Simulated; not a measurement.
**A relaxation, step by step**

CH4FNSi (SMILES C#N.[SiH3]F), singlet, PBE0-D4/def2-TZVP. Settings:

```yaml
hamiltonian: {xc: pbe0, dispersion: d4}
relax: {f_tol: 0.005, max_steps: 200}
```

Start (the SMILES describes the start alone):

```
8
angstrom
C -0.0865 0.1356 -2.7136
N 0.1854 -0.0601 -3.8324
H -0.3308 0.3111 -1.6621
Si 0.0687 -0.0972 1.6892
F -0.6126 0.4921 0.2993
H 0.4225 1.0715 2.5577
H 1.2933 -0.8727 1.3035
H -0.9401 -0.9800 2.3584
```

| step | energy less the last (meV) | largest force component (eV/Å) |
| --- | --- | --- |
| 1 | 83.3 | 2.465 |
| 3 | 5.4 | 0.194 |
| 5 | 3.8 | 0.019 |
| 7 | 2.8 | 0.044 |
| 9 (rejected trial) | 2.8 | 0.401 |
| 11 | 2.2 | 0.345 |
| 13 | 1.5 | 0.036 |
| 15 | 1.4 | 0.027 |
| 17 | 0.9 | 0.041 |
| 19 | 0.5 | 0.120 |
| 21 | 0.3 | 0.017 |
| 23 | 0.2 | 0.048 |
| 25 | 0.1 | 0.011 |
| 27 | 0.1 | 0.034 |
| 29 | 0.0 | 0.025 |
| 31 | 0.0 | 0.000 |
| 33 | 0.0 | 0.009 |
| 34 | 0.0 | 0.004 |

Step 19, positions (Å) and forces (eV/Å):

```tsv
atom	x	y	z	Fx	Fy	Fz
C1	-0.160	0.202	-2.901	0.006	-0.003	-0.094
N2	-0.079	0.170	-4.045	-0.009	0.004	0.120
H3	-0.233	0.230	-1.831	0.002	-0.001	-0.026
Si4	0.106	-0.130	1.807	0.002	-0.004	-0.010
F5	-0.232	0.171	0.259	0.006	-0.004	0.019
H6	0.288	1.172	2.488	0.002	-0.006	-0.006
H7	1.347	-0.937	1.846	-0.012	0.012	-0.001
H8	-1.037	-0.877	2.378	0.002	0.002	-0.004
```

Step 25, positions (Å) and forces (eV/Å):

| atom | x | y | z | Fx | Fy | Fz |
| --- | --- | --- | --- | --- | --- | --- |
| C1 | -0.178 | 0.216 | -2.918 | 0.001 | 0.000 | -0.005 |
| N2 | -0.174 | 0.246 | -4.064 | 0.000 | 0.000 | 0.011 |
| H3 | -0.180 | 0.188 | -1.846 | -0.001 | 0.001 | -0.007 |
| Si4 | 0.114 | -0.137 | 1.819 | 0.001 | 0.000 | -0.011 |
| F5 | -0.116 | 0.080 | 0.238 | 0.002 | -0.002 | 0.009 |
| H6 | 0.255 | 1.199 | 2.438 | 0.000 | -0.002 | 0.000 |
| H7 | 1.346 | -0.940 | 1.985 | -0.004 | 0.002 | 0.001 |
| H8 | -1.069 | -0.852 | 2.348 | 0.001 | 0.000 | 0.001 |

Step 33, positions (Å) and forces (eV/Å):

```csv
atom,x,y,z,Fx,Fy,Fz
C1,-0.195,0.229,-2.925,-0.001,0.001,-0.007
N2,-0.260,0.309,-4.066,0.001,-0.001,0.009
H3,-0.133,0.154,-1.857,0.000,0.000,-0.002
Si4,0.122,-0.143,1.823,0.001,0.000,-0.002
F5,-0.003,-0.003,0.222,0.000,0.000,0.004
H6,0.227,1.222,2.385,0.000,-0.001,0.000
H7,1.337,-0.937,2.110,-0.001,0.001,-0.001
H8,-1.095,-0.831,2.308,0.000,0.000,0.000
```

Last step (34):

C1  (-0.195, 0.229, -2.925)
N2  (-0.260, 0.309, -4.066)
H3  (-0.133, 0.154, -1.857)
Si4  (0.122, -0.143, 1.823)
F5  (-0.003, -0.003, 0.222)
H6  (0.227, 1.222, 2.385)
H7  (1.337, -0.937, 2.109)
H8  (-1.095, -0.831, 2.308)
(Å)

The run took about 47 s on 4 CPU threads of an Arm Neoverse V1 (shared host).
